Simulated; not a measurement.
Reactions of CH$_{7}$BOSi, SMILES `C[SiH2]BO`.

Computed with an electronic-structure code on PBE0-D4/def2-TZVP structures; ΔE is electronic, products minus reactants. CCSD(T)/CBS is the MP2 limit (def2-TZVPP, def2-QZVPP) plus CCSD(T) − MP2 in def2-TZVPP, frozen cores. This one scheme is used for every species. For Se, Ti outer-core shells are correlated without core-valence functions, which leaves a few kJ/mol of doubt a bond. Scalar relativity is left out up to krypton. Each species was taken in one conformer, which may not be the lowest.

```json
{"reaction": "`C[SiH2]BO` + `OCO` → `C[SiH2]OCO` + `BO`", "MP2/CBS(def2) (eV)": "-1.29"}
{"reaction": "`C[SiH2]BO` + `O[SiH3]` → `C[SiH2]BO[SiH3]` + H₂O", "MP2/CBS(def2) (eV)": "0.02"}
{"reaction": "`C[SiH2]BO` + H₂S → `OBS` + `C[SiH3]`", "MP2/CBS(def2) (eV)": "-1.11"}
{"reaction": "`C[SiH2]BO` + `C=CS` → `C=CSBO` + `C[SiH3]`", "MP2/CBS(def2) (eV)": "-1.09"}
{"reaction": "`C[SiH2]BO` + `[OH][Ti]([F])([F])[SeH]` → `C[O][Ti]([F])([F])[SeH]` + `OB[SiH3]`", "MP2/CBS(def2) (eV)": "0.81"}
{"reaction": "`C[SiH2]BO` + `N[PH][AlH2]` → `C[SiH2]N[PH][AlH2]` + `BO`", "MP2/CBS(def2) (eV)": "-0.98"}
{"reaction": "`C[SiH2]BO` + `N[SiH3]` → `C[SiH2]N[SiH3]` + `BO`", "MP2/CBS(def2) (eV)": "-0.99"}
{"reaction": "`C[SiH2]BO` + CH₃SH → `CSBO` + `C[SiH3]`", "MP2/CBS(def2) (eV)": "-1.14"}
{"reaction": "`C[SiH2]BO` + `[CH2]1[AlH][SiH2]1` → `C[SiH2][Al]1[CH2][SiH2]1` + `BO`", "MP2/CBS(def2) (eV)": "-0.41"}
{"reaction": "`C[SiH2]BO` + `OCF` → `OBOCF` + `C[SiH3]`", "MP2/CBS(def2) (eV)": "-1.68"}
```

Problem. Give the CCSD(T)/CBS values in the same order. (An estimate is asked.)

Solution. The calculation gave: -1.21, 0.02, -1.03, -1.00, 0.76, -0.88, -0.90, -1.05, -0.41, -1.63 eV.

Largest T1 diagnostic: 0.023, for `[OH][Ti]([F])([F])[SeH]`.

Wall-clock times of runs on species here (3 to 14 atoms): PBE0-D4/def2-TZVPP single point (25 runs), 0.2 to 7 s each on 2 to 4 threads, plus one NVIDIA H100 GPU for one of the runs; PBE0-D4/def2-TZVP relaxation (25 runs), 0.6 to 72 s each on 2 to 4 threads, plus one NVIDIA H100 GPU for 2 of the runs. They ran on various AMD EPYC, Arm Neoverse and Intel Xeon processors (where recorded). Some hosts and some GPUs were shared, and the program was a development build.
